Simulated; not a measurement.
Results at the PBE0-D4/def2-TZVP geometry: LUMO energy (ωB97M-V/def2-TZVPP) 1.45 eV; HOMO–LUMO gap (B3LYP/def2-TZVPP) 7.80 eV; HOMO energy (B3LYP/def2-TZVPP) -8.43 eV.

Each molecule was computed in one conformer, which needn't be the lowest.

(1) Which molecule gave them?
A. `BN[SiH](C)Cl`
B. `[SiH3]CC1[SiH2][SiH2]1`
C. `C=CN[SiH2][AlH2]`
D. `BC[SiH](N)Cl`

## Answers

(1) A. The others give `C=CN[SiH2][AlH2]`: 0.56, 5.04, -6.68; `BC[SiH](N)Cl`: 0.64, 6.25, -7.75; `[SiH3]CC1[SiH2][SiH2]1`: 1.40, 6.05, -6.50.

B3LYP here is the variant with VWN-RPA as its local correlation; programs differ in this.

Wall times of runs on species here: PBE0-D4/def2-TZVP relaxation (4 runs), 11 to 72 s each. They ran on 2 to 4 threads of various AMD EPYC and Arm Neoverse processors, plus one NVIDIA H100 GPU for one of the runs. Shared hosts and GPUs; development build.
